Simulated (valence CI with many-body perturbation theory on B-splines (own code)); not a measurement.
## E1 transitions of Ds¹⁰⁵⁺

Level of theory: relativistic CI+MBPT: three valence electrons over a frozen Dirac-Fock core [He], a basis of 11 s, 11 p, 10 d, 8 f, 5 g, 2 h functions for each j, with the one-electron correlation potential Σ1, the two-electron term Σ2, the three-electron term Σ3, Breit, model QED; selected CI, second order for the rest, scaled by the run's own slope (own B-spline code, finite nucleus).

No measured spectrum was set against this ion. As an estimate, large intervals hold to a few tenths of a per cent, small ones and those within an open d or f shell to about a per cent.

Lines 101 to 150 of 531 in falling wavelength, among levels below 46230 eV, chosen from the strongest by gf and those to the six lowest levels. Wavelengths and rates use the calculated energies. Electric multipoles are in the length gauge, E1 and E2 with the static RPA response of the core. Weak lines are less certain than strong ones. Lines between different terms over intervals too small for the method are left out, as are lines whose strength nearly cancels. The highest levels of a list are the least certain.

Levels are named by their leading jj configuration (3d3/2^4 stands for four electrons in 3d with j = 3/2), which in mixed levels can hold well under half, so a name can repeat and another be missing. Letters in brackets count levels of one name in rising energy.

```
λ vac (Å)                          Upper                          Lower   A (s⁻¹)  log gf  Branch %
    7.692     (2s 2p1/2 6p1/2) J=1/2 [b]         (2s 2p1/2 5d3/2) J=1/2  1.92e+13   -0.47       3.5
    7.684     (2s 2p1/2 6p1/2) J=1/2 [b]     (2s 2p1/2 5d3/2) J=3/2 [b]  2.42e+13   -0.37       4.4
    7.657                (2s^2 6s) J=1/2             (2s^2 5p3/2) J=3/2  3.52e+13   -0.21       6.2
    7.651        (2s 2p1/2 6s) J=1/2 [b]      (2p1/2 2p3/2 3d5/2) J=1/2  1.31e+13   -0.64       2.5
    6.778             (2s^2 6p3/2) J=3/2             (2s^2 5d5/2) J=5/2  1.82e+13   -0.30      11.9
    6.776             (2s^2 6d3/2) J=3/2             (2s^2 5f5/2) J=5/2  8.76e+12   -0.62       0.7
    5.461         (2s 2p1/2 6p1/2) J=3/2        (2s 2p1/2 5s) J=1/2 [b]  1.68e+13   -0.52       2.0
    5.432         (2s 2p1/2 6p1/2) J=3/2            (2s 2p1/2 5s) J=3/2  2.35e+13   -0.38       2.8
    5.428             (2s^2 6p1/2) J=1/2                (2s^2 5s) J=1/2  4.09e+13   -0.44       9.3
    5.417     (2s 2p1/2 6p1/2) J=1/2 [b]            (2s 2p1/2 5s) J=3/2  3.67e+13   -0.49       6.7
    4.125          (2p1/2^2 5p1/2) J=1/2          (2p1/2^2 4d3/2) J=3/2  9.49e+13   -0.31       5.5
    4.123        (2s 2p1/2 5s) J=1/2 [a]     (2s 2p1/2 4p3/2) J=3/2 [a]  1.05e+14   -0.27       9.0
    4.122            (2s 2p1/2 5s) J=3/2     (2s 2p1/2 4p3/2) J=3/2 [b]  3.81e+13   -0.41       4.6
    4.121         (2s 2p1/2 5p1/2) J=3/2         (2s 2p1/2 4d3/2) J=5/2  6.88e+13   -0.15       4.7
    4.120             (2p1/2^2 5s) J=1/2          (2p1/2^2 4p3/2) J=3/2  1.72e+14   -0.06      21.0
    4.119     (2s 2p1/2 5p1/2) J=1/2 [a]     (2s 2p1/2 4d3/2) J=3/2 [a]  7.78e+13   -0.40       5.6
    4.119            (2s 2p1/2 5s) J=3/2         (2s 2p1/2 4p3/2) J=5/2  1.26e+14    0.11      15.1
    4.113     (2s 2p1/2 5p1/2) J=1/2 [b]     (2s 2p1/2 4d3/2) J=3/2 [b]  4.79e+13   -0.61       3.0
    4.112             (2s^2 5p1/2) J=1/2             (2s^2 4d3/2) J=3/2  6.14e+13   -0.51       1.5
    4.110                (2s^2 5s) J=1/2             (2s^2 4p3/2) J=3/2  1.67e+14   -0.07      21.2
    4.108  (2p1/2 2p3/2 3p3/2) J=1/2 [b]     (2s 2p1/2 4p3/2) J=3/2 [a]  6.67e+13   -0.47       4.5
    4.107        (2s 2p1/2 5s) J=1/2 [b]         (2s 2p1/2 4p3/2) J=1/2  6.49e+13   -0.48       6.2
    4.105        (2s 2p1/2 5s) J=1/2 [b]     (2s 2p1/2 4p3/2) J=3/2 [b]  8.34e+13   -0.38       8.0
    4.042     (2s 2p1/2 3d3/2) J=3/2 [b]     (2s 2p1/2 3p1/2) J=1/2 [b]  4.42e+13   -0.36       0.4
    4.039  (2p1/2 2p3/2 3d3/2) J=5/2 [b]  (2p1/2 2p3/2 3p1/2) J=3/2 [b]  4.95e+13   -0.14       0.4
    4.033         (2s 2p1/2 3d3/2) J=1/2     (2s 2p1/2 3p1/2) J=1/2 [b]  6.04e+13   -0.53       0.5
    4.032  (2p1/2 2p3/2 3d3/2) J=3/2 [b]  (2p1/2 2p3/2 3p1/2) J=3/2 [b]  4.54e+13   -0.35       0.4
    4.007  (2p1/2 2p3/2 3d3/2) J=1/2 [b]  (2p1/2 2p3/2 3p1/2) J=3/2 [b]  4.69e+13   -0.65       0.4
    3.955     (2s 2p3/2 3d3/2) J=5/2 [a]     (2s 2p3/2 3p1/2) J=3/2 [a]  3.81e+13   -0.27       0.4
    3.944     (2s 2p3/2 3d3/2) J=5/2 [a]         (2s 2p3/2 3p1/2) J=5/2  4.38e+13   -0.21       0.4
    3.942     (2s 2p1/2 3p3/2) J=3/2 [b]        (2s 2p1/2 3s) J=1/2 [b]  5.93e+13   -0.26       5.2
    3.942             (2s^2 3d3/2) J=3/2             (2s^2 3p1/2) J=1/2  7.87e+13   -0.13       0.7
    3.942     (2s 2p3/2 3d3/2) J=3/2 [b]     (2s 2p3/2 3p1/2) J=3/2 [b]  3.48e+13   -0.49       0.3
    3.941     (2s 2p3/2 3d3/2) J=3/2 [b]         (2s 2p3/2 3p1/2) J=1/2  4.43e+13   -0.38       0.4
    3.940          (2p1/2^2 3d3/2) J=3/2          (2p1/2^2 3p1/2) J=1/2  8.33e+13   -0.11       4.8
    3.939  (2p1/2 2p3/2 3p3/2) J=3/2 [a]     (2p1/2 2p3/2 3s) J=3/2 [b]  6.89e+13   -0.19       3.5
    3.938     (2s 2p3/2 3d3/2) J=5/2 [b]     (2s 2p3/2 3p1/2) J=3/2 [b]  8.20e+13    0.06       0.8
    3.938     (2s 2p3/2 3d3/2) J=3/2 [a]     (2s 2p3/2 3p1/2) J=3/2 [a]  6.60e+13   -0.21       0.6
    3.936         (2s 2p1/2 3p3/2) J=1/2        (2s 2p1/2 3s) J=1/2 [b]  8.75e+13   -0.39       4.4
    3.933  (2p1/2 2p3/2 3p3/2) J=1/2 [a]         (2p1/2 2p3/2 3s) J=1/2  6.68e+13   -0.51       3.1
    3.933         (2s 2p3/2 3d3/2) J=7/2         (2s 2p3/2 3p1/2) J=5/2  8.17e+13    0.18       0.8
    3.927     (2s 2p3/2 3p3/2) J=3/2 [a]        (2s 2p3/2 3s) J=3/2 [a]  9.01e+13   -0.08       6.8
    3.923  (2p1/2 2p3/2 3d3/2) J=5/2 [a]      (2p1/2 2p3/2 3p1/2) J=5/2  2.31e+13   -0.50       1.2
    3.923      (2p1/2 2p3/2 3p3/2) J=7/2         (2p1/2 2p3/2 3s) J=5/2  1.15e+14    0.33       5.7
    3.923     (2s 2p1/2 3d3/2) J=3/2 [a]     (2s 2p1/2 3p1/2) J=1/2 [a]  7.92e+13   -0.14       2.5
    3.918  (2p1/2 2p3/2 3d3/2) J=5/2 [a]  (2p1/2 2p3/2 3p1/2) J=3/2 [a]  6.13e+13   -0.07       3.2
    3.918     (2s 2p3/2 3d3/2) J=1/2 [a]     (2s 2p3/2 3p1/2) J=3/2 [a]  8.49e+13   -0.41       0.9
    3.917  (2p1/2 2p3/2 3p3/2) J=5/2 [a]     (2p1/2 2p3/2 3s) J=3/2 [a]  1.12e+14    0.19       5.1
    3.916         (2s 2p1/2 3d3/2) J=5/2         (2s 2p1/2 3p1/2) J=3/2  8.39e+13    0.06       5.2
    3.914     (2s 2p3/2 3p3/2) J=5/2 [b]        (2s 2p3/2 3s) J=3/2 [b]  1.06e+14    0.17       5.3
```

The calculation behind this took 1.8 min on one thread of Arm Neoverse V1. The host was shared with other jobs, which can slow a run.
